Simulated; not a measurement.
Reaction (cleavage of the Ge–Al bond): `[CH3][GeH2][AlH][Cl]` + `N=CO` → `[CH3][GeH2]/[N]=C\O` + `[AlH2][Cl]`

Gas-phase electronic energies from the program, PBE0-D4/def2-TZVP geometries. CCSD(T)/CBS adds triple-zeta CCSD(T) − MP2 to the extrapolated MP2 energy (def2 sets, frozen cores). This one scheme is used for every species. Functionals use def2-TZVPP. B3LYP here is the variant with VWN-RPA as its local correlation; programs differ in this. For Ge outer-core shells are correlated without core-valence functions, which leaves a few kJ/mol of doubt a bond. Scalar relativity is left out up to krypton. Each species was taken in one conformer, which may not be the lowest.

```csv
level,ΔE (kJ/mol),difference from CCSD(T)/CBS
PBE-D4,39.5,11.4
r2SCAN-D4,31.6,3.5
PBE0-D4,38.4,10.3
B3LYP-D4,29.4,1.3
ωB97X-V,26.7,-1.4
ωB97M-V,28.0,-0.1
B2PLYP,25.7,-2.4
PBE,41.1,13.0
r2SCAN,32.0,3.9
PBE0,39.5,11.4
B3LYP,31.9,3.8
HF/def2-TZVPP,20.6,-7.5
MP2/def2-TZVPP,19.0,-9.1
SCS-MP2/def2-TZVPP,17.6,-10.5
CCSD/def2-TZVPP,26.7,-1.4
CCSD(T)/def2-TZVPP,25.4,-2.7
HF/def2-QZVPP,19.9,-8.2
MP2/def2-QZVPP,20.3,-7.8
SCS-MP2/def2-QZVPP,18.6,-9.5
HF/CBS(def2),19.8,-8.3
MP2/CBS(def2),21.7,-6.4
CCSD/CBS(def2),29.5,1.4
CCSD(T)/CBS,28.1,0
```

Largest T1 diagnostic among the species: 0.014.

CCSD(T)/CBS has its own doubt, a few kJ/mol and more with outer-core shells, so smaller differences from it don't rank the levels.

Wall-clock times of runs on species here (4 to 12 atoms): PBE-D4/def2-TZVPP single point (4 runs), 0.5 to 3.1 s each; r2SCAN-D4/def2-TZVPP single point (4 runs), 1.2 to 6 s each; PBE0-D4/def2-TZVP vibrational analysis (2 runs), 2.9 to 23 s each; CCSD(T)/def2-QZVPP single point (2 runs), 4.3 s to 9.2 min each. They ran on 2 to 4 threads of various Arm Neoverse and Intel Xeon processors. The hosts were shared, so the times are rough. The program was a development build.
